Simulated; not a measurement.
`CCO[SiH2]C` and `CC[O][InH2]` differ in one atom or group.

PBE0-D4/def2-TZVP geometries, multiplicity 1. Each molecule was computed in one conformer, which needn't be the lowest.

Elements past krypton have def2 core potentials.

| property | `CCO[SiH2]C` |
| --- | --- |
| HOMO energy (PBE/def2-TZVPP) / eV | -6.40 |
| HOMO–LUMO gap (B3LYP/def2-TZVPP) / eV | 8.23 |
| size of the dipole moment (PBE/def2-TZVPP) / D | 0.30 |
| LUMO energy (PBE/def2-TZVPP) / eV | -0.04 |
| HOMO energy (B3LYP/def2-TZVPP) / eV | -7.68 |
| LUMO energy (PBE0/def2-TZVPP) / eV | 0.80 |

(1) Give the same properties after the change, and the shifts. (Estimate.)

Answers

(1) The calculation gave: 
| property | `CC[O][InH2]` | shift |
| --- | --- | --- |
| HOMO energy (PBE/def2-TZVPP) / eV | -5.87 | 0.53 |
| HOMO–LUMO gap (B3LYP/def2-TZVPP) / eV | 5.29 | -2.94 |
| size of the dipole moment (PBE/def2-TZVPP) / D | 1.27 | 0.97 |
| LUMO energy (PBE/def2-TZVPP) / eV | -2.15 | -2.11 |
| HOMO energy (B3LYP/def2-TZVPP) / eV | -7.03 | 0.65 |
| LUMO energy (PBE0/def2-TZVPP) / eV | -1.46 | -2.26 |

With PBE0 the HOMO rises by 0.65 eV and the LUMO falls by 2.26 eV, so the gap narrows by about 2.91 eV. PBE moves the HOMO by 0.53 eV and ωB97M-V by 0.64 eV. Dipoles are sizes alone; their direction can turn.

B3LYP here is the variant with VWN-RPA as its local correlation; programs differ in this.

Positive LUMOs are unbound, so they and the gaps depend on the basis.

Wall times of runs on species here (11 to 15 atoms): PBE0-D4/def2-TZVPP single point (2 runs), 4.4 to 6.5 s each on 2 threads, plus one NVIDIA H100 GPU for one of the runs; PBE0-D4/def2-TZVP vibrational analysis, 5.3 min on 2 threads. The processor was AMD EPYC 7R13 (where recorded). Some hosts and some GPUs were shared, and the program was a development build.
